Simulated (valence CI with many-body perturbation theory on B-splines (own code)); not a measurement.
**Which ion has this spectrum?**

A relativistic CI+MBPT calculation for an atom or ion with 6 electrons gives these levels (× 10³ cm⁻¹):

```csv
J,Parity,E,g
0,even,0.00,
1,even,25873,1.45
2,even,26012,1.11
2,odd,29159,1.46
1,odd,30062,1.11
2,even,52219,1.28
0,even,52878,
2,odd,54764,1.53
3,odd,55139,1.27
0,odd,55857,
1,odd,56086,1.29
2,odd,56135,1.03
1,odd,56187,1.26
2,even,59609,1.29
```

The energies are calculated, and their last digits are not significant.

(1) Which is it?
A. Rn80+
B. Th84+
C. Pa85+
D. Ra82+

Results:

(1) D. Ra82+, ground level (2s^2 2p1/2^2) J=0.

Cost: the calculation behind this took 3.9 min (wall time) on one thread of Arm Neoverse V1. The host was shared, so the time is rough.
